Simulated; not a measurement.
## A correction line for B3LYP-D4/def2-TZVPP: vertical ionisation energy

The vertical ionisation energy (cation less neutral) in eV of 7 molecular compounds of Sc: x at B3LYP-D4/def2-TZVPP, y at CCSD(T)/def2-TZVPP. Shapes, held fixed at every level: PBE0-D4/def2-TZVP. Flexible molecules stand in one conformer, not always the lowest. Programs: an electronic-structure code.

```
                                         molecule  x (eV)  y (eV)
       C2H10N3Sc (SMILES C[N](C)[Sc]([NH2])[NH2])    7.71    7.86
   C2H9FNOScSi (SMILES C[N](C)[Sc]([F])[O][SiH3])    8.41    8.43
            CH6NO2Sc (SMILES C[O][Sc]([NH2])[OH])    8.94       ?
      ScSiNH6O2 (SMILES [NH2][Sc]([OH])[O][SiH3])    9.27    9.30
ScSi2NH8O2 (SMILES [NH2][Sc]([O][SiH3])[O][SiH3])    9.39    9.51
     CH6ClOScSi (SMILES [CH3][Sc]([Cl])[O][SiH3])    9.48    9.56
     CH6ClO2ScSi (SMILES C[O][Sc]([Cl])[O][SiH3])    9.91   10.64
```

Problem. Fit y = c + s·x to the known rows and predict y for CH6NO2Sc.

Solution. 
1. Means of the 6 rows: x = 9.0283, y = 9.217.
2. Σ(Δx)² = 3.2909, Σ(Δx·Δy) = 3.8112, so the slope is 3.8112/3.2909 = 1.1581.
3. Intercept: 9.217 − (1.1581) × 9.0283 = -1.239. The largest residual of the fit is 0.40.
4. CH6NO2Sc: -1.239 + 1.1581 × 8.94 = 9.11 eV.

CCSD(T)/def2-TZVPP gives 8.97 eV, so the prediction is off by +0.14 eV, within the largest residual. Uncorrected, B3LYP-D4/def2-TZVPP misses it by -0.03 eV, and the other rows by 0.19 on average. The line makes this one worse. Left out in turn, the other rows are missed by 0.33 eV on average, worse than no correction. Cations run unrestricted. Outer-core shells of Sc are correlated, in sets that cover them unevenly.

Wall time of the runs with 11 to 16 atoms in the input: B3LYP-D4/def2-TZVPP single point (7 runs), 2.1 to 12 s each; CCSD(T)/def2-TZVPP single point (7 runs), 6.5 to 25 s each. They ran on one NVIDIA H100 GPU, with 2 threads of AMD EPYC 7R13. Launch command of the longest: `dft run in.yaml --threads 2 --pin off --events-out ev --progress --plain --max-ram 22528MiB --backend cuda --devices 0, --max-vram 18GiB`. This isn't a like-for-like benchmark. The hosts and some GPUs were shared, so the times are rough. The program was a development build.
